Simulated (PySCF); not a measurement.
CH3Si, doublet (typed; the unrestricted solution is spin-contaminated), geometry from GFN2-xTB; PySCF with MP2/STO-3G.

This input is right and runs as meant.

PySCF was given this input:
```python
from pyscf import gto, scf, mp

mol = gto.M(
    atom='''
C 
Si 1 1.772511
H  1 1.080704 2 120.404025
H  1 1.083595 3 112.471627 2 147.268375
H  2 1.473417 1 118.561034 3 -163.441648
''',
    basis='sto-3g',
    spin=1,
    verbose=5,
)

mf = scf.UHF(mol)
mf.kernel()

pt = mp.MP2(mf)
pt.kernel()
print('E(MP2) = %.10f' % pt.e_tot)
mf.analyze()
```

It converges to -324.68252 Eh.

Edit:
```diff
 mf = scf.UHF(mol)
-mf.kernel()
```

Predict the outcome of the edited job.

The SCF wasn't run ahead of the correlated step. The program accepts it and gives the same energy as the correct input, -324.68252 Eh, so here the slip does no harm.

Edit:
```diff
 mf = scf.UHF(mol)
+mf.max_cycle = 3
 mf.kernel()
```

Predict the outcome of the edited job.

max_cycle is too small for the SCF. The run doesn't converge: `SCF not converged.`.

Edit:
```diff
     basis='sto-3g',
-    spin=1,
+    spin=3,
 )
```

What does the program do after this edit?

The spin was typed as 3, another state of the same parity. The run ends without an error, but with the wrong result: -324.62540 Eh against -324.68252 Eh for the correct input (35.84 kcal/mol). Signs: electrons (alpha, beta) 13, 10 in place of 12, 11; <S^2> 3.76 in place of 1.19; MP2 correlation energy -0.0553 Eh in place of -0.0662 Eh.

Edit:
```diff
 H  1 1.083595 3 112.471627 2 147.268375
-H  2 1.473417 1 118.561034 3 -163.441648
+H  2 118.561034 1 1.473417 3 -163.441648
 ''',
```

What happens when this is run?

Distance and angle are swapped in row 5. The run ends without an error, but with the wrong result: -324.60383 Eh against -324.68252 Eh for the correct input (49.38 kcal/mol). Signs: nuclear repulsion 37.29 Eh in place of 43.66 Eh; <S^2> 0.75 in place of 1.19; MP2 correlation energy -0.1168 Eh in place of -0.0662 Eh.
